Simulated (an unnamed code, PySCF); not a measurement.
B(H)3(SMe2) cation (C2H9BS), SMILES B.CSC (of its parts, which are bonded in the computed structure), charge +1, multiplicity 2. Atoms are numbered in the order given.

```xyz
13

B      1.4883     0.2757     0.8417
H      2.2966    -0.5977     0.9018
H      1.7818     1.4741     0.5210
H      1.5266     1.1797     1.7506
C     -0.0467    -1.4868    -0.9248
S     -0.2468    -0.2120     0.3637
C     -1.0199     1.1971    -0.4972
H      0.5256    -1.0841    -1.7705
H     -1.0551    -1.7969    -1.2278
H      0.4805    -2.3271    -0.4537
H     -0.4271     1.4784    -1.3771
H     -1.0785     2.0218     0.2262
H     -2.0335     0.8840    -0.7800
```
Charge +1, spin multiplicity 2.

Geometry optimised at B3LYP-D3(BJ)/def2-SVP. The spin state was assumed, not searched. The isomer is the one that the SMILES or the coordinates give; other isomers of the formula were not compared.

Two levels are set side by side: PBE-D3(BJ)/def2-SVP (unnamed code) and B3LYP-D3(BJ)/def2-SVP (unnamed code). Each level has its own optimised geometry; the coordinates shown are those of the second. Frequencies come from the Hessian of PySCF at each geometry. Differences are taken from unrounded values.

```json
[
 {"quantity": "mean bond length (Å)", "B3LYP-D3(BJ)": "1.321", "PBE-D3(BJ)": "1.324", "PBE-D3(BJ) minus B3LYP-D3(BJ)": "0.003"},
 {"quantity": "bond B1–S6 (Å)", "B3LYP-D3(BJ)": "1.865", "PBE-D3(BJ)": "1.855", "PBE-D3(BJ) minus B3LYP-D3(BJ)": "-0.010"},
 {"quantity": "bond C5–S6 (Å)", "B3LYP-D3(BJ)": "1.824", "PBE-D3(BJ)": "1.816", "PBE-D3(BJ) minus B3LYP-D3(BJ)": "-0.008"},
 {"quantity": "bond S6–C7 (Å)", "B3LYP-D3(BJ)": "1.823", "PBE-D3(BJ)": "1.817", "PBE-D3(BJ) minus B3LYP-D3(BJ)": "-0.006"},
 {"quantity": "bond B1–H2 (Å)", "B3LYP-D3(BJ)": "1.192", "PBE-D3(BJ)": "1.204", "PBE-D3(BJ) minus B3LYP-D3(BJ)": "0.012"},
 {"quantity": "bond B1–H3 (Å)", "B3LYP-D3(BJ)": "1.275", "PBE-D3(BJ)": "1.272", "PBE-D3(BJ) minus B3LYP-D3(BJ)": "-0.003"},
 {"quantity": "bond B1–H4 (Å)", "B3LYP-D3(BJ)": "1.283", "PBE-D3(BJ)": "1.283", "PBE-D3(BJ) minus B3LYP-D3(BJ)": "0.000"},
 {"quantity": "bond C5–H8 (Å)", "B3LYP-D3(BJ)": "1.098", "PBE-D3(BJ)": "1.106", "PBE-D3(BJ) minus B3LYP-D3(BJ)": "0.009"},
 {"quantity": "bond C5–H9 (Å)", "B3LYP-D3(BJ)": "1.098", "PBE-D3(BJ)": "1.106", "PBE-D3(BJ) minus B3LYP-D3(BJ)": "0.008"},
 {"quantity": "bond C5–H10 (Å)", "B3LYP-D3(BJ)": "1.098", "PBE-D3(BJ)": "1.106", "PBE-D3(BJ) minus B3LYP-D3(BJ)": "0.008"},
 {"quantity": "bond C7–H11 (Å)", "B3LYP-D3(BJ)": "1.098", "PBE-D3(BJ)": "1.106", "PBE-D3(BJ) minus B3LYP-D3(BJ)": "0.008"},
 {"quantity": "bond C7–H12 (Å)", "B3LYP-D3(BJ)": "1.099", "PBE-D3(BJ)": "1.107", "PBE-D3(BJ) minus B3LYP-D3(BJ)": "0.008"},
 {"quantity": "bond C7–H13 (Å)", "B3LYP-D3(BJ)": "1.098", "PBE-D3(BJ)": "1.106", "PBE-D3(BJ) minus B3LYP-D3(BJ)": "0.008"},
 {"quantity": "highest harmonic wavenumber (cm⁻¹)", "B3LYP-D3(BJ)": "3194", "PBE-D3(BJ)": "3131", "PBE-D3(BJ) minus B3LYP-D3(BJ)": "-63"},
 {"quantity": "mean harmonic wavenumber (cm⁻¹)", "B3LYP-D3(BJ)": "1370", "PBE-D3(BJ)": "1330", "PBE-D3(BJ) minus B3LYP-D3(BJ)": "-40"},
 {"quantity": "zero-point energy (kcal/mol)", "B3LYP-D3(BJ)": "64.64", "PBE-D3(BJ)": "62.74", "PBE-D3(BJ) minus B3LYP-D3(BJ)": "-1.89"}
]
```
